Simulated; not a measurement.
Gas-phase electronic energies from the program, PBE0-D4/def2-TZVP geometries. CBS: MP2 limit from def2 TZ/QZ plus the TZ coupled-cluster correction, frozen cores. Functionals use def2-TZVPP. B3LYP here is the variant with VWN-RPA as its local correlation; programs differ in this. For Ge, K outer-core shells are correlated without core-valence functions, which leaves a few kJ/mol of doubt a bond. Scalar relativity is left out up to krypton. One conformer a species, not always the lowest.

`CC(C)(C)[O][Ge][Cl]` + `[OH][K]` → `C[O][K]` + `CC(C)[O][Ge][Cl]`  (substitution at a C–C bond)

CCSD(T)/CBS gives +17.8 kcal/mol.

Task: Another level gave +15.4 kcal/mol. Which?
A. MP2/def2-TZVPP
B. B2PLYP/def2-TZVPP
C. CCSD/def2-TZVPP
D. B3LYP/def2-TZVPP

Result: C. CCSD/def2-TZVPP 15.4, MP2/def2-TZVPP 18.3, B2PLYP 14.0, B3LYP 11.4 kcal/mol.

Largest T1 diagnostic among the species: 0.014.

From PBE to PBE0 (25 % exact exchange), in def2-TZVPP and without D4, ΔE moves by +0.7 kcal/mol. In def2-TZVPP, CCSD(T) changes the Hartree–Fock value by +5.3 kcal/mol (the triples alone add +0.5 kcal/mol) and MP2 changes it by +7.6 kcal/mol. The D4 term adds +2.1 kcal/mol with B3LYP and +1.2 kcal/mol with PBE0; it sums over pairs of atoms, weighted by their polarisabilities, and B3LYP, whose exchange is more repulsive, gets the larger term.

CCSD(T)/CBS has its own doubt, a few kJ/mol and more with outer-core shells, so smaller differences from it don't rank the levels.

Wall-clock times of runs on species here (3 to 16 atoms): PBE0-D4/def2-TZVPP single point (4 runs), 1.1 to 6.5 s each on 2 to 4 threads, plus one NVIDIA H100 GPU for 2 of the runs; PBE0-D4/def2-TZVP vibrational analysis (3 runs), 11 s to 2.3 min each on 2 to 4 threads, plus one NVIDIA H100 GPU for one of the runs. The processor was AMD EPYC 7R13 (where recorded). Some hosts and some GPUs were shared, so the times are rough. The program was a development build.
